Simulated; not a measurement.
Sc+, 20 electrons, occupied as [Ne] 3s2 3p5.75 3d1 4s1 4p0.25 (fractional occupations, a model configuration).

All-electron calculation, non-relativistic Kohn-Sham, BLYP, spin-polarised, spherical densities, point nucleus; open shells are filled with parallel spins first. Program: a radial shooting solver on a logarithmic mesh with Libxc functionals.

Energy parts (hartree):
part                       energy
total                  -760.09255
kinetic                 759.43355
electron-nucleus      -1792.81789
Hartree                 311.97760
exchange-correlation    -38.68580

Orbitals (lengths in bohr, moments of r in powers of bohr; r(max) is where P^2 peaks; r(90%) holds 90 % of the orbital's charge):
| orbital | occ. | eigenvalue (hartree) | r(90%) | r(max) |
|---|---|---|---|---|
| 1s up | 1 | -161.0539 | 0.131 | 0.04835 |
| 1s down | 1 | -161.0493 | 0.131 | 0.04835 |
| 2s up | 1 | -17.60620 | 0.538 | 0.2859 |
| 2s down | 1 | -17.59319 | 0.538 | 0.2859 |
| 2p up | 3 | -14.60787 | 0.508 | 0.2330 |
| 2p down | 3 | -14.59563 | 0.508 | 0.2330 |
| 3s up | 1 | -2.33957 | 1.61 | 0.9293 |
| 3s down | 1 | -2.29046 | 1.61 | 0.9297 |
| 3p up | 3 | -1.57302 | 1.79 | 0.9645 |
| 3p down | 2.75 | -1.52505 | 1.79 | 0.9653 |
| 3d up | 1 | -0.44172 | 2.77 | 1.058 |
| 3d down | 0 | -0.39648 | 2.77 | 1.062 |
| 4s up | 1 | -0.39287 | 4.76 | 2.846 |
| 4p up | 0.25 | -0.25911 | 5.79 | 3.381 |

The highest occupied level is 4p up at -7.051 eV. The configuration is held as typed, so some empty levels lie below it. The density falls to 0.001 e/bohr^3 at r = 4.39 bohr. Spin moment in Bohr magnetons: 2.5. Summed over all electrons, <r^2> = 32.43 bohr^2, which gives a Langevin (diamagnetic) susceptibility term of -25.7 x 10^-6 cm^3/mol.

The calculation behind this took 0.13 s (wall time) on one thread (processor not recorded).
